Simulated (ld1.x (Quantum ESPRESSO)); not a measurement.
lawrencium (Lr): ultrasoft pseudisation with PBE, scalar-relativistic reference atom.

Input for ld1.x (Quantum ESPRESSO) 7.5:

```
&input
   title='Lr', zed=103., rel=1, dft='PBE', iswitch=3,
   config='[Rn] 5f14 6d0 7s1.75 7p1.25',
   nld=4, rlderiv=2.90, eminld=-7.0, emaxld=5.0, deld=0.02
 /
 &inputp
   pseudotype=3, tm=.true., lloc=-1, rcloc=1.45,
   nlcc=.false.,
   which_augfun='PSQ', rmatch_augfun_nc=.true.,
   file_pseudopw='Lr.UPF', file_wfcaegen='ae.wfc', file_wfcncgen='nc.wfc', file_beta='beta', file_chi='chi', file_wfcusgen='us.wfc'
 /
8
6S  1  0   2.00   0.00  1.50  1.90  0.0
7S  2  0   1.75   0.00  1.50  1.90  0.0
6P  2  1   6.00   0.00  2.00  2.15  0.0
7P  3  1   1.25   0.00  2.00  2.15  0.0
6D  3  2   0.00   0.00  2.30  2.65  0.0
6D  3  2   0.00   2.60  2.30  2.65  0.0
5F  4  3  14.00   0.00  0.85  1.10  0.0
5F  4  3   0.00   2.05  0.85  1.10  0.0
 &test
   configts(1)='5f14 6s2 6p6 6d0 7s1.75 7p1.25'
 /
```

Command:

```bash
ld1.x < Lr.in > Lr.out
```

The program printed (shortened: banner, matrices, multipoles, cross overlaps and the repeated all-electron block are left out):

```
[... start of the log left out ...]
     s(4D/4D) =  1.000000  <r> =   0.3012  <r2> =    0.1042  r(max) =   0.2802
     s(6S/6S) =  1.000000  <r> =   1.1696  <r2> =    1.5292  r(max) =   1.0674
     s(5D/5D) =  1.000000  <r> =   0.7021  <r2> =    0.5596  r(max) =   0.6394
     s(4F/4F) =  1.000000  <r> =   0.2897  <r2> =    0.0972  r(max) =   0.2382
     s(6P/6P) =  1.000000  <r> =   1.5015  <r2> =    2.5443  r(max) =   1.3202
     s(5F/5F) =  1.000000  <r> =   0.9895  <r2> =    1.1938  r(max) =   0.7617
     s(6D/6D) =  1.000000  <r> =   2.8385  <r2> =    9.8206  r(max) =   2.0193
     s(7S/7S) =  1.000000  <r> =   3.3063  <r2> =   12.3776  r(max) =   2.7948
     s(7P/7P) =  1.000000  <r> =   5.1198  <r2> =   30.0807  r(max) =   4.2218

     ------------------------ End of All-electron run ------------------------

     --------------------- Generating US pseudopotential ---------------------

      Generating local potential from pseudized AE potential:
      Matching radius rcloc =   1.4500

      Local pseudo, rcloc= 1.441 Estimated cut-off energy=    12.10 Ry
      Wfc-us  6S rcutus= 1.897  Estimated cut-off energy=    15.56 Ry
      Wfc-us  7S rcutus= 1.897  Estimated cut-off energy=    31.20 Ry
      Wfc-us  6P rcutus= 2.150  Estimated cut-off energy=    18.25 Ry
      Wfc-us  7P rcutus= 2.150  Estimated cut-off energy=    32.44 Ry
      Wfc-us  6D rcutus= 2.625  Estimated cut-off energy=    16.47 Ry
      Wfc-us  6D rcutus= 2.625  Estimated cut-off energy=    30.91 Ry
      Wfc-us  5F rcutus= 1.094  Estimated cut-off energy=   131.38 Ry
      Wfc-us  5F rcutus= 1.094  Estimated cut-off energy=   150.09 Ry

     Q pseudized with Bessel functions
     Expected ecutrho=     800.8797 due to l1=  3   l2=  3

 %%%%%%%%%%%%%%%%%%%%%%%%%%%%%%%%%%%%%%%%%%%%%%%%%%%%%%%%%%%%%%%%%%%%%%%%%%%%%%
     Error in routine chargeps (1):
     negative rho
 %%%%%%%%%%%%%%%%%%%%%%%%%%%%%%%%%%%%%%%%%%%%%%%%%%%%%%%%%%%%%%%%%%%%%%%%%%%%%%

     stopping ...
```

The run stopped because the spherical valence density built from the smooth waves and the augmentation charge turned negative at some radius.

The run took about 0.21 s on one core of a shared server CPU.
